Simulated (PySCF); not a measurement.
Choosing a molecule for a target property.

Each SMILES stands for a single optimised conformer of the isolated species, non-relativistic unless stated; the electronic structure was computed with PySCF and density fitting.

Dipoles, sizes and rotational constants follow the conformer. The torsions of the flexible species, by atom-mapped SMILES:
- `[CH2:1][C@@H:2]1[C@@H:3]([OH:4])[C@@:5]1([Cl:6])[CH2:7][SiH3:8]`: C3–C5–C7–Si8 -81°, H–O4–C3–C2 -81°
- `[CH:1]#[C:2][c:3]1[n:4][cH:5][cH:6][n:7]1[SiH:8][PH2:9]`: C6–N7–Si8–P9 -158°, H–P9–Si8–N7 170°, H–P9–Si8–N7 -97°
- `[CH2:1][C@@H:2]1[CH2:3][Si@@:4]([CH3:5])([NH2:6])[O:7]1`: H–N6–Si4–C3 -137°, H–N6–Si4–C3 73°
- `[CH:1]#[C:2][c:3]1[n:4][cH:5][cH:6][n:7]1[SiH2:8][PH:9]`: C6–N7–Si8–P9 -7°, H–P9–Si8–N7 173°

Task: Wanted: isotropic g value between 2.003 and 2.007 (unrestricted B3LYP/pcH-1, mean-field spin–orbit) and smallest rotational constant below 2 GHz (GFN2-xTB), at GFN2-xTB geometries. Which candidate meets both?
A. `C#Cc1nccn1[SiH2][PH]` [radical]
B. `[SiH](n1c(C#C)ncc1)P` [radical]
C. `N#C[C+]1[CH]C1` [radical]
D. `[CH2][C@@H]1C[Si@@](C)(N)O1` [radical]
E. `[CH2][C@@H]1[C@@H](O)[C@@]1(Cl)C[SiH3]` [radical]

Result: E. Computed values:
| species | isotropic g value | smallest rotational constant |
| --- | --- | --- |
| [CH2][C@@H]1C[Si@@](C)(N)O1 [radical] | 2.00257 | 1.432 GHz |
| [SiH](n1c(C#C)ncc1)P [radical] | 2.00278 | 0.678 GHz |
| [CH2][C@@H]1[C@@H](O)[C@@]1(Cl)C[SiH3] [radical] | 2.00314 | 0.832 GHz |
| N#C[C+]1[CH]C1 [radical] | 2.00370 | 2.990 GHz |
| C#Cc1nccn1[SiH2][PH] [radical] | 2.01120 | 0.605 GHz |

Run times: 5 timed runs behind this (inputs of 8 to 18 atoms) took 14 s to 2.5 min of wall time each (median 1.8 min), on one thread of Arm Neoverse V1 or Arm Neoverse V2. The hosts were shared with other jobs.
